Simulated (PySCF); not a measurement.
C2H7F2NSi (SMILES CN[Si](C)(F)F), singlet, at a GFN2-xTB geometry; PBE/6-31G, ddCOSMO(acetonitrile) (PySCF).

PySCF was given this input:
```python
from pyscf import gto, scf, dft, solvent

mol = gto.M(
    atom='''
C    -2.028775   -1.156315   -0.590453
N    -1.122693   -0.043897   -0.775454
Si    0.327034    0.205408    0.084858
C     1.727993   -1.055971   -0.007594
F     0.837398    1.650307   -0.386615
F    -0.055099    0.417693    1.629119
H    -1.787955   -2.002365   -1.242783
H    -1.971642   -1.488369    0.443107
H    -3.051516   -0.838389   -0.796761
H    -1.214203    0.380292   -1.685330
H     1.390836   -2.047639    0.281192
H     2.136683   -1.128328   -1.011525
H     2.542177   -0.781916    0.658010
''',
    basis='6-31g',
    charge=0,
    spin=0,
    verbose=4,
)

mf = dft.RKS(mol)
mf.xc = 'pbe'
mf = mf.ddCOSMO()
mf.with_solvent.eps = 35.688
mf.kernel()
```

It wrote (shortened):

```
PySCF version 2.14.0

[INPUT] verbose = 4
[INPUT] num. atoms = 13
[INPUT] num. electrons = 58
[INPUT] charge = 0
[INPUT] spin (= nelec alpha-beta = 2S) = 0
[INPUT] symmetry False subgroup None
[INPUT] Mole.unit = angstrom
[INPUT] Symbol           X                Y                Z      unit          X                Y                Z       unit  Magmom
[INPUT]  1 C     -2.028775000000  -1.156315000000  -0.590453000000 AA   -3.833829118364  -2.185118663726  -1.115794459428 Bohr   0.0
[INPUT]  2 N     -1.122693000000  -0.043897000000  -0.775454000000 AA   -2.121582291966  -0.082953307690  -1.465395682198 Bohr   0.0
[INPUT]  3 Si     0.327034000000   0.205408000000   0.084858000000 AA    0.618004693421   0.388164863795   0.160358379478 Bohr   0.0
[INPUT]  4 C      1.727993000000  -1.055971000000  -0.007594000000 AA    3.265433515166  -1.995495985483  -0.014350580190 Bohr   0.0
[INPUT]  5 F      0.837398000000   1.650307000000  -0.386615000000 AA    1.582452877259   3.118628251453  -0.730596465649 Bohr   0.0
[INPUT]  6 F     -0.055099000000   0.417693000000   1.629119000000 AA   -0.104122019737   0.789325374148   3.078588734325 Bohr   0.0
[INPUT]  7 H     -1.787955000000  -2.002365000000  -1.242783000000 AA   -3.378745273047  -3.783921451415  -2.348519502265 Bohr   0.0
[INPUT]  8 H     -1.971642000000  -1.488369000000   0.443107000000 AA   -3.725863395690  -2.812609782293   0.837350873878 Bohr   0.0
[INPUT]  9 H     -3.051516000000  -0.838389000000  -0.796761000000 AA   -5.766529504728  -1.584325595848  -1.505660076735 Bohr   0.0
[INPUT] 10 H     -1.214203000000   0.380292000000  -1.685330000000 AA   -2.294511129625   0.718647727363  -3.184812129513 Bohr   0.0
[INPUT] 11 H      1.390836000000  -2.047639000000   0.281192000000 AA    2.628299124186  -3.869476911978   0.531375868419 Bohr   0.0
[INPUT] 12 H      2.136683000000  -1.128328000000  -1.011525000000 AA    4.037745685014  -2.132230898678  -1.911505218151 Bohr   0.0
[INPUT] 13 H      2.542177000000  -0.781916000000   0.658010000000 AA    4.804018290168  -1.477607092415   1.243458687225 Bohr   0.0

nuclear repulsion = 336.511449576272
number of shells = 46
number of NR pGTOs = 184
number of NR cGTOs = 72
basis = 6-31g
ecp = {}

******** <class 'pyscf.solvent._attach_solvent.ddCOSMORKS'> ********
method = ddCOSMORKS
initial guess = minao
damping factor = 0
level_shift factor = 0
DIIS = <class 'pyscf.scf.diis.CDIIS'>
diis_start_cycle = 1
diis_space = 8
diis_damp = 0
SCF conv_tol = 1e-09
SCF conv_tol_grad = None
SCF max_cycles = 50
direct_scf = True
direct_scf_tol = 1e-13
XC library pyscf.dft.libxc version 7.1.2
    S. Lehtola, C. Steigemann, M. J. T. Oliveira, and M. A. L. Marques,  SoftwareX 7, 1–5 (2018)
XC functionals = pbe
    J. P. Perdew, K. Burke, and M. Ernzerhof,  Phys. Rev. Lett. 77, 3865 (1996)
    J. P. Perdew, K. Burke, and M. Ernzerhof,  Phys. Rev. Lett. 78, 1396 (1997)
    J. P. Perdew, K. Burke, and M. Ernzerhof,  Phys. Rev. Lett. 77, 3865 (1996)
    J. P. Perdew, K. Burke, and M. Ernzerhof,  Phys. Rev. Lett. 78, 1396 (1997)
radial grids:
    Treutler-Ahlrichs [JCP 102, 346 (1995); DOI:10.1063/1.469408] (M4) radial grids

becke partition: Becke, JCP 88, 2547 (1988); DOI:10.1063/1.454033
pruning grids: <function nwchem_prune>
grids dens level: 3
symmetrized grids: False
atomic radii adjust function: <function treutler_atomic_radii_adjust>
small_rho_cutoff = 0
******** <class 'pyscf.solvent.ddcosmo.ddCOSMO'> ********
lebedev_order = 17 (110 grids per sphere)
lmax = 6
eta = 0.1
eps = 35.688
frozen = False
equilibrium_solvation = False
radial grids:
    Treutler-Ahlrichs [JCP 102, 346 (1995); DOI:10.1063/1.469408] (M4) radial grids

becke partition: Becke, JCP 88, 2547 (1988); DOI:10.1063/1.454033
pruning grids: <function nwchem_prune>
grids dens level: 3
symmetrized grids: False
atomic radii adjust function: <function treutler_atomic_radii_adjust>
Set gradient conv threshold to 3.16228e-05
Initial guess from minao.
tot grids = 158504
tot grids = 158498
ddCOSMO E_diel = -0.000386647017814971
Solvent Energy = -0.000386647017814971
init E= -624.275810043241
  HOMO = -0.275134721230633  LUMO = -0.00613058349469786  gap/eV = 7.31998
ddCOSMO E_diel = -0.0145985832467478
Solvent Energy = -0.0145985832467478
cycle= 1 E= -623.648690138139  delta_E= 0.627  |g|= 0.978  |ddm|= 3.24
  HOMO = -0.117805215388287  LUMO = 0.0565148733803897  gap/eV = 4.74349
ddCOSMO E_diel = -0.00372325437402812
Solvent Energy = -0.00372325437402812
cycle= 2 E= -623.326747963318  delta_E= 0.322  |g|= 1.67  |ddm|= 2.34
  HOMO = -0.194966680374536  LUMO = 0.0254342564226961  gap/eV = 5.99741
ddCOSMO E_diel = -0.0115013388983109
Solvent Energy = -0.0115013388983109
cycle= 3 E= -623.836645220695  delta_E= -0.51  |g|= 0.146  |ddm|= 1.51
  HOMO = -0.201072083657664  LUMO = 0.0241105569057771  gap/eV = 6.12753
ddCOSMO E_diel = -0.0101423359419169
Solvent Energy = -0.0101423359419169
cycle= 4 E= -623.841310368125  delta_E= -0.00467  |g|= 0.0418  |ddm|= 0.168
  HOMO = -0.197433121592601  LUMO = 0.0257186125252333  gap/eV = 6.07227
ddCOSMO E_diel = -0.0102334046462929
Solvent Energy = -0.0102334046462929
cycle= 5 E= -623.841679236185  delta_E= -0.000369  |g|= 0.011  |ddm|= 0.0398
  HOMO = -0.198795278526423  LUMO = 0.0254224482985961  gap/eV = 6.10128
ddCOSMO E_diel = -0.0102480106482588
Solvent Energy = -0.0102480106482588
cycle= 6 E= -623.841704821472  delta_E= -2.56e-05  |g|= 0.00365  |ddm|= 0.0128
  HOMO = -0.198580665159921  LUMO = 0.0252976954551238  gap/eV = 6.09204
ddCOSMO E_diel = -0.010265388458116
Solvent Energy = -0.010265388458116
cycle= 7 E= -623.841707463948  delta_E= -2.64e-06  |g|= 0.000712  |ddm|= 0.00374
  HOMO = -0.198601918909131  LUMO = 0.0253170676151164  gap/eV = 6.09315
ddCOSMO E_diel = -0.0102673496631224
Solvent Energy = -0.0102673496631224
cycle= 8 E= -623.841707585483  delta_E= -1.22e-07  |g|= 0.000234  |ddm|= 0.000934
  HOMO = -0.198588817780955  LUMO = 0.0253234532953748  gap/eV = 6.09296
ddCOSMO E_diel = -0.0102678671546432
Solvent Energy = -0.0102678671546432
cycle= 9 E= -623.841707598784  delta_E= -1.33e-08  |g|= 3.63e-05  |ddm|= 0.000246
  HOMO = -0.198592572158987  LUMO = 0.0253202214983046  gap/eV = 6.09298
ddCOSMO E_diel = -0.0102681243415677
Solvent Energy = -0.0102681243415677
cycle= 10 E= -623.841707599047  delta_E= -2.63e-10  |g|= 1.68e-05  |ddm|= 4.5e-05
  HOMO = -0.198592139095237  LUMO = 0.0253205637388112  gap/eV = 6.09297
ddCOSMO E_diel = -0.0102680572053666
Solvent Energy = -0.0102680572053666
Extra cycle  E= -623.841707598912  delta_E= 1.35e-10  |g|= 3.31e-05  |ddm|= 3.67e-05
converged SCF energy = -623.841707598912
```
